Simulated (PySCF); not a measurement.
# Finite-field polarisability of Ra (radium, neutral)

[Rn] 7s2, closed-shell 1S. All numbers are calculated (PySCF 2.14, scalar relativity by spin-free X2C-1e, in aug-cc-pVTZ-X2C (10s9p7d4f, 100 functions)). Frozen: [Rn]. Energy changes in a uniform field (μhartree):

| axis | F (au) | HF | MP2 | CCSD | CCSD(T) |
| --- | --- | --- | --- | --- | --- |
| x | 0.00082 | -100.708 | -98.918 | -109.218 | -109.218 |
| x | 0.00164 | -403.434 | -396.139 | -437.194 | -437.194 |

**Question.** Derive α along x at CCSD(T) from the two fields.

**Answer.** With ΔE = −αF²/2 − γF⁴/24, α = −(16 ΔE(F) − ΔE(2F))/(6F²) = 324.8 bohr³.

**Question.** And the mean polarisability at each level?

**Answer.** HF 299.4, MP2 294.1, CCSD 324.8, CCSD(T) 324.8 bohr³. Reference: 246 ± 4 bohr³ (recommended; Schwerdtfeger and Nagle, table of static dipole polarizabilities (2023 update)).

CCSD(T) lies more than 5 % above the reference; correlation of the frozen inner shells, absent here, would lower it, and spin-orbit coupling is absent too.
